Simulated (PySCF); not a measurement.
C4H5F3O2S.
Atom-mapped SMILES: `[CH2:1]=[C:2]([C:3]([F:4])([F:5])[F:6])[S:7]([CH3:8])(=[O:9])=[O:10]` (hydrogens: H11, H12 on C1; H13, H14, H15 on C8)

Method: PySCF, TDDFT CAM-B3LYP/def2-SVPD, vertical, gas phase, core orbitals frozen in the response. Geometry: PBE0-D3(BJ)/def2-SVP, one conformer, isolated molecule. Torsions of this conformer, `[CH2:1]=[C:2]([C:3]([F:4])([F:5])[F:6])[S:7]([CH3:8])(=[O:9])=[O:10]`: C1–C2–C3–F4 -12°, C1–C2–S7–C8 113°.

| state | E (eV) | λ (nm) | ν̃ (cm⁻¹) | f | \|μ\| (D) | main configurations (H = HOMO, L = LUMO) |
| --- | --- | --- | --- | --- | --- | --- |
| S1 | 6.07 | 204.4 | 48940 | 0.0059 | 0.51 | H→L (92%) |
| S2 | 6.63 | 187.0 | 53490 | 0.0088 | 0.59 | H-1→L (93%) |
| S3 | 7.09 | 174.8 | 57210 | 0.016 | 0.78 | H-2→L (54%), H-3→L (40%) |
| S4 | 7.38 | 167.9 | 59560 | 0.014 | 0.70 | H-4→L (82%) |
| S5 | 7.48 | 165.7 | 60360 | 0.327 | 3.40 | H-3→L (45%), H-2→L (36%), H-4→L (10%) |
| S6 | 8.28 | 149.7 | 66820 | 0.0067 | 0.46 | H→L+1 (64%), H→L+5 (12%) |
| S7 | 8.39 | 147.7 | 67700 | 0.0053 | 0.41 | H-5→L (74%), H→L+1 (8%) |
| S8 | 8.60 | 144.1 | 69380 | 0.013 | 0.64 | H-1→L+1 (68%) |
| S9 | 8.74 | 141.9 | 70470 | 0.095 | 1.69 | H→L+5 (26%), H→L+2 (20%), H→L+3 (16%) |
| S10 | 8.88 | 139.6 | 71610 | 0.047 | 1.18 | H→L+2 (32%), H→L+8 (20%) |

Triplets, Tamm–Dancoff:

```
state  E (eV)  λ (nm)  main configurations (H = HOMO, L = LUMO)
   T1    4.31   287.3       H-2→L (42%), H-3→L (28%), H→L (14%)
   T2    5.82   212.9                                 H→L (77%)
   T3    6.51   190.5                               H-1→L (80%)
   T4    6.94   178.6                  H-3→L (49%), H-2→L (41%)
```

The lowest singlet lies at 6.07 eV (204 nm, ultraviolet) and is weak; its leading configuration is HOMO→LUMO (92%). The strongest level in the table is S5 at 7.48 eV (166 nm, f = 0.327). Löwdin shares by element: HOMO oxygen 57%, carbon 12% or more, sulfur 10% (atoms not listed hold the other 20%); LUMO carbon 68% or more, hydrogen 12% or more (atoms not listed hold the other 20%). The listed states span 2.81 eV, and the widest gap between neighbours is 0.80 eV (S5 to S6). The oscillator strengths of these states sum to 0.539; summed over the whole spectrum of an exact calculation they would give the number of electrons, 88 (Thomas–Reiche–Kuhn). Weighted by f, the mean energy of these states is 7.83 eV. No computed singlet lies in the visible range (380 to 750 nm); the lowest, at 204 nm, stands 2.80 eV above its violet end (3.26 eV). All these states lie below the vertical ionisation energy of 11.08 eV (ΔSCF). Singlets were solved by full linear response, triplets in the Tamm–Dancoff approximation.

Time and hardware: the TDDFT CAM-B3LYP/def2-SVPD run behind this (15 atoms in its input) needed 7.6 min on one thread (processor not recorded).
